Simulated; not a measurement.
`CCC(C)(CC(C)(C)C(=O)OC)C(=O)OC`. Total charge 0; singlet. Geometry PBE-D4/def2-SVP; atoms count from 1.

```xyz
38

C     1.3972    1.4194    2.5125
C     0.6348    2.1476    1.4061
C     0.1994    1.3186    0.1457
C    -0.6251    2.2625   -0.7441
C    -0.5690    0.0614    0.6291
C    -1.3032   -0.8673   -0.3915
C    -2.6399   -0.2887   -0.8862
C    -0.4077   -1.2565   -1.5868
C    -1.6396   -2.1447    0.4040
O    -2.7555   -2.5068    0.7286
O    -0.5193   -2.8412    0.7296
C    -0.7357   -4.0319    1.4927
C     1.5041    0.8769   -0.5289
O     2.2220   -0.0275   -0.1378
O     1.8258    1.6513   -1.5972
C     3.0677    1.3276   -2.2334
H     2.3095    0.9242    2.1265
H     0.7789    0.6410    3.0022
H     1.7018    2.1387    3.2993
H     1.2390    3.0065    1.0400
H    -0.2962    2.5919    1.8227
H    -0.0833    3.2138   -0.9086
H    -0.8340    1.8329   -1.7408
H    -1.5917    2.4957   -0.2546
H    -1.3195    0.3925    1.3795
H     0.1696   -0.5643    1.1652
H    -3.2745    0.0340   -0.0382
H    -3.2093   -1.0601   -1.4409
H    -2.4846    0.5728   -1.5588
H    -0.9326   -1.9804   -2.2430
H    -0.1710   -0.3667   -2.2043
H     0.5416   -1.7098   -1.2497
H    -1.2073   -3.7969    2.4691
H     0.2610   -4.4833    1.6460
H    -1.4014   -4.7345    0.9511
H     3.1935    2.0592   -3.0515
H     3.0446    0.2953   -2.6379
H     3.9101    1.3967   -1.5159
```

Single mean-field runs in def2-TZVP are fitted with def2-universal-jkfit.

(1) Estimate the Mulliken populations of the heavy atoms from the PBE0/def2-TZVP orbitals of the program.

(2) And the Mayer bond orders between heavy atoms (over 0.3)?

Results:

(1) 
| atom | charge (e) |
| --- | --- |
| C1 | -0.41 |
| C2 | -0.21 |
| C3 | 0.29 |
| C4 | -0.39 |
| C5 | -0.46 |
| C6 | 0.22 |
| C7 | -0.38 |
| C8 | -0.44 |
| C9 | 0.26 |
| O10 | -0.33 |
| O11 | -0.23 |
| C12 | -0.25 |
| C13 | 0.15 |
| O14 | -0.35 |
| O15 | -0.21 |
| C16 | -0.25 |
Mulliken values depend strongly on the basis.

(2) C1–C2 1.01 (1.53 Å); C2–C3 0.88 (1.57 Å); C3–C4 0.98 (1.54 Å); C3–C5 0.89 (1.55 Å); C3–C13 0.95 (1.53 Å); C5–C6 0.98 (1.56 Å); C6–C7 0.98 (1.54 Å); C6–C8 0.96 (1.54 Å); C6–C9 0.89 (1.54 Å); C9–O10 2.03 (1.22 Å); C9–O11 1.18 (1.36 Å); O11–C12 0.93 (1.43 Å); C13–O14 2.00 (1.22 Å); C13–O15 1.20 (1.36 Å); O15–C16 0.92 (1.43 Å).
